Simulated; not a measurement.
Values are calculated unless marked as measured or tabulated.
Valence configurations of Db3+ (all share [Rn]). Level of theory: scalar-relativistic Kohn-Sham, PBE, spin-polarised, spherical densities, point nucleus; open shells are filled with parallel spins first (spin-orbit coupling, left out, can overturn this in heavy ions) (a radial shooting solver on a logarithmic mesh with Libxc functionals). Energies are relative to 5f14 6d2; eigenvalues in eV for spin up.

valence           E (eV)  moment (Bohr magnetons)    e(5f)    e(6d)    e(7p)    e(7s)
5f14 6d2           0.000                        2  -50.702  -28.001        -        -
5f14 6d1.5 7p0.5   4.227                        2  -52.650  -29.311  -20.625        -
5f14 7p2          18.084                        2  -58.486        -  -23.247        -
5f13 6d3          24.169                        4  -56.820  -29.969        -        -
5f13 6d2 7s1      23.980                        4  -58.989  -31.343        -  -31.397
5f14 6d1 7p1       8.671                        2  -54.604  -30.594  -21.520        -
5f13 6d2 7p1      34.211                        4  -60.811  -32.664  -22.139        -
5f12 6d2 7p2      75.550                        6  -71.114  -37.282  -24.340        -
5f14 7s2          -0.905                        0  -54.847        -        -  -30.500
5f14 6d1 7s1      -1.013                        2  -52.764  -29.312        -  -30.215

NIST lists [Rn] 5f14 6d2 as the ground configuration; this level of theory puts 5f14 6d1 7s1 lower, by 1.013 eV. The energies are those of spherical high-spin densities, not of single terms.

Timing: 10 timed runs behind this took 0.54 to 0.59 s of wall time each (median 0.57 s), on one thread (processor not recorded).
